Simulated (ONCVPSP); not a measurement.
## californium: one change to an ONCV potential, before and after

```json
{
 "Element": "Cf",
 "Generator": "ONCVPSP 4.0.1",
 "Type": "optimised norm-conserving Vanderbilt (ONCV)",
 "Functional": "PW91",
 "Relativity": "scalar-relativistic",
 "Frozen core": "[Xe] 4f14 5d10 5f9",
 "Valence charge": "11",
 "Reference configuration": "6s2 6p6 6d1 7s1 7p1",
 "Partial waves": "6s+7s: rc 2.05 bohr, ncon 4, nbas 7, qcut 6.3 1/bohr, 3 projectors, debl 1.2 Ha; 6p+7p: rc 2.20 bohr, ncon 4, nbas 8, qcut 7.1 1/bohr, 2 projectors; 6d: rc 3.75 bohr, ncon 3, nbas 7, qcut 3.3 1/bohr, 2 projectors, debl 1 Ha",
 "Local potential": "polynomial inside 1.60 bohr (lpopt 5, dvloc0 1 Ha)",
 "Core correction": "Teter function, fcfact 4.75, rcfact 1.1"
}
```

All-electron outer shells of the reference configuration (PW91, scalar-relativistic, ld1.x):

```json
{"shell": "5d", "level (eV)": "-133.37", "outermost node (bohr)": "0.39", "outermost maximum (bohr)": "0.71"}
{"shell": "6s", "level (eV)": "-61.86", "outermost node (bohr)": "0.69", "outermost maximum (bohr)": "1.18"}
{"shell": "6p", "level (eV)": "-28.80", "outermost node (bohr)": "0.79", "outermost maximum (bohr)": "1.42"}
{"shell": "5f", "level (eV)": "-10.00", "outermost node (bohr)": "0.38", "outermost maximum (bohr)": "0.86"}
{"shell": "7s", "level (eV)": "-5.76", "outermost node (bohr)": "1.54", "outermost maximum (bohr)": "3.09"}
{"shell": "6d", "level (eV)": "-3.09", "outermost node (bohr)": "0.94", "outermost maximum (bohr)": "2.15"}
{"shell": "7p", "level (eV)": "-1.84", "outermost node (bohr)": "1.98", "outermost maximum (bohr)": "4.55"}
```

Change: functional revPBE.

Cutoffs: the cutoffs (Ha) at which the residual kinetic energy of the hardest occupied pseudo-wave falls to 1 and 0.1 mHa per electron; they do not see the model core or the augmentation charge, which bear on the density cutoff. Errors are all-electron minus pseudo energies relative to the spin-unpolarised reference configuration.

Q: Predict the effect on cutoff, ghosts and configuration errors.

A: The potential gets neither clearly harder nor softer (15 Ha and 18 Ha → 15 Ha and 18 Ha); of the 4 tests that both files solve, the error grows in 4 and shrinks in 0 by more than 15 % and 0.3 meV (median size 8.0 → 11.7 meV); neither file shows a bound ghost.

```tsv
quantity	base	changed
cutoff, loose	15 Ha	15 Ha
cutoff, tight	18 Ha	18 Ha
loose cutoff by channel	s 14 Ha, p 15 Ha, d 4.2 Ha	s 14 Ha, p 15 Ha, d 4.2 Ha
bound ghosts	none	none
GHOST(+) flags under 300 eV	d at 109.9 eV, s at 226.4 eV	d at 110.0 eV, s at 226.5 eV
error for 6s2 6p6 6d1 7s2 7p0, meV [ΔE -3.77 → -3.70 eV]	+4.3	+6.0
error for 6s2 6p6 6d1 7s1 7p0, meV [ΔE 3.65 → 3.58 eV]	+3.0	+5.7
error for 6s2 6p6 6d1 7s0 7p0, meV [ΔE 16.89 → 16.63 eV]	+12	+17
error for 6s2 6p6 6d2 7s0 7p0, meV [ΔE 6.19 → 6.09 eV]	+38	+47
s: phases at 2.09 bohr within 0.05 rad from the reference energy up to (Ha; the scan ends near 5)	to the end of the scan	to the end of the scan
p: phases at 2.23 bohr within 0.05 rad from the reference energy up to (Ha; the scan ends near 5)	to the end of the scan	to the end of the scan
d: phases at 3.82 bohr within 0.05 rad from the reference energy up to (Ha; the scan ends near 5)	2.2	2.2
rms error of d²Exc/dni dnj with the model core, mHa	3.04	2.80
```

Timing: of two timed runs behind this, the shorter took 5.5 s of wall time and the longer 6.4 s, on one thread (processor not recorded).
